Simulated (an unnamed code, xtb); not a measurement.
**C2HAlNaO: 4 structures ranked**

4 gas-phase structures of C2HAlNaO, found in a search over its isomers (lower ones may exist). Each was relaxed with GFN2-xTB; where two conformers were screened, the lower at r2SCAN-D4/def2-SVP is listed:

A. a doublet given by its coordinates
B. `C#C[O][Al][Na]`, a doublet
C. `[Na][C]#C[O][AlH]`, a doublet
D. a doublet given by its coordinates

D (Å):

| atom | x (Å) | y (Å) | z (Å) |
| --- | --- | --- | --- |
| C | -1.6067 | -0.7152 | -0.5644 |
| C | -0.5411 | -0.6095 | -1.1323 |
| Al | 1.1846 | -0.4495 | -2.1175 |
| Na | 4.0273 | -0.2415 | -2.4704 |
| O | 2.3080 | -0.3206 | -3.2578 |
| H | -2.5339 | -0.8092 | -0.0666 |

Close contacts (Å): C1–C2 1.21, C2–Al3 1.99, Al3–Na4 2.87, Al3–O5 1.61, Na4–O5 1.89, C1–H6 1.06.

A (Å):

```yaml
atoms:
  - { symbol: C, position_ang: [-0.2272, 0.1205, -0.4991] }
  - { symbol: C, position_ang: [0.7840, -0.2074, -1.0936] }
  - { symbol: Al, position_ang: [2.1142, -1.5819, -3.3517] }
  - { symbol: Na, position_ang: [-0.7119, -1.4268, -2.8662] }
  - { symbol: O, position_ang: [1.4858, -0.7547, -2.0052] }
  - { symbol: H, position_ang: [-0.6485, 0.6268, 0.3255] }
```

Close contacts (Å): C1–C2 1.22, C1–Na4 2.87, C2–Na4 2.62, C2–O5 1.27, Al3–Na4 2.87, Al3–O5 1.70, Na4–O5 2.45, C1–H6 1.06.

**Question.** Make a reasoned guess at their ranking by r2SCAN-D4/def2-SVP single-point energy.

**Answer.** Calculated order at r2SCAN-D4/def2-SVP: D (0.000), A (0.492), B (0.611), C (1.426) eV.

Energies above the lowest of each column, in eV:

```csv
structure,GFN2-xTB,HF/STO-3G,r2SCAN-D4/def2-SVP
D,0.000,0.641,0.000
A,1.380,2.074,0.492
B,1.377,1.683,0.611
C,1.567,0.000,1.426
```

r2SCAN-D4/def2-SVP puts D lowest; HF/STO-3G picks C. Some further structures that were screened fall inside this span and aren't listed. Flexible structures stand in one conformer each, not always the lowest. No reliable frequencies are at hand for these structures. Open shells are spin-unrestricted, some with notable spin contamination.

Over these structures GFN2-xTB departs from r2SCAN-D4/def2-SVP by 0.378 eV on average once a common shift is removed. The r2SCAN-D4/def2-SVP energy: about 4.8 s on a shared host (unnamed code, xtb 6.7.1 (Pople sets with spherical d functions)).

Hardware for the timed runs behind this: one thread of Arm Neoverse V2. The machines were shared with other jobs. The unnamed code was a development build.
